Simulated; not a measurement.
Results of a calculation; reference values are marked as such.
The astatine ion At+ inside a hard spherical wall (all orbitals vanish at R), configuration held at [Hg] 6p4 and not refilled when levels cross. Level of theory: scalar-relativistic Kohn-Sham, LDA (Slater exchange, Perdew-Wang correlation), spin-unpolarised, spherical densities, finite nucleus; Fermi nuclear charge, rms radius 5.5391 fm (a radial shooting solver on a logarithmic mesh with Libxc functionals). Eigenvalues in eV, with the zero of energy where the potential of the charges vanishes at infinity; a dash marks a level that is unbound or too diffuse for the functional's potential to be trusted. A positive occupied level is held by the wall or, in an anion where self-interaction has pushed it up, behind a barrier. The pressure on the wall is -dE/dV.

[
 {"R (bohr)": "free", "E (hartree)": "-22847.6073", "kinetic (hartree)": "26075.793", "e(5p)": "-125.94", "e(5d)": "-48.727", "e(6s)": "-28.157", "e(6p)": "-14.696", "e(7s, empty)": "-5.493", "e(6d, empty)": "-3.775", "pressure (GPa)": "0"},
 {"R (bohr)": "12", "E (hartree)": "-22847.6073", "kinetic (hartree)": "26075.793", "e(5p)": "-125.94", "e(5d)": "-48.727", "e(6s)": "-28.157", "e(6p)": "-14.696", "e(7s, empty)": "-5.480", "e(6d, empty)": "-3.757", "pressure (GPa)": "< 0.0001"},
 {"R (bohr)": "10", "E (hartree)": "-22847.6073", "kinetic (hartree)": "26075.793", "e(5p)": "-125.94", "e(5d)": "-48.726", "e(6s)": "-28.157", "e(6p)": "-14.695", "e(7s, empty)": "-5.405", "e(6d, empty)": "-3.692", "pressure (GPa)": "0.000374"},
 {"R (bohr)": "7", "E (hartree)": "-22847.6051", "kinetic (hartree)": "26075.817", "e(5p)": "-125.85", "e(5d)": "-48.633", "e(6s)": "-28.078", "e(6p)": "-14.616", "e(7s, empty)": "-4.189", "e(6d, empty)": "-2.926", "pressure (GPa)": "0.180"},
 {"R (bohr)": "6", "E (hartree)": "-22847.5950", "kinetic (hartree)": "26075.908", "e(5p)": "-125.55", "e(5d)": "-48.339", "e(6s)": "-27.835", "e(6p)": "-14.352", "e(7s, empty)": "-2.256", "e(6d, empty)": "-1.834", "pressure (GPa)": "1.38"},
 {"R (bohr)": "5", "E (hartree)": "-22847.5392", "kinetic (hartree)": "26076.308", "e(5p)": "-124.49", "e(5d)": "-47.318", "e(6s)": "-26.999", "e(6p)": "-13.348", "e(7s, empty)": "2.848", "e(6d, empty)": "0.928", "pressure (GPa)": "10.8"},
 {"R (bohr)": "3.5", "E (hartree)": "-22846.7061", "kinetic (hartree)": "26080.684", "e(5p)": "-117.51", "e(5d)": "-40.742", "e(6s)": "-20.790", "e(6p)": "-4.762", "e(7s, empty)": "34.275", "e(6d, empty)": "17.531", "pressure (GPa)": "308"},
 {"R (bohr)": "1.5", "E (hartree)": "-22772.8066", "kinetic (hartree)": "26341.875", "e(5p)": "2.683", "e(5d)": "92.392", "e(6s)": "240.74", "e(6p)": "312.09", "e(7s, empty)": "711.37", "e(6d, empty)": "403.99", "pressure (GPa)": "231000"}
]

Cost: 8 timed runs behind this took 0.16 to 0.18 s of wall time each (median 0.17 s), on one thread (processor not recorded).
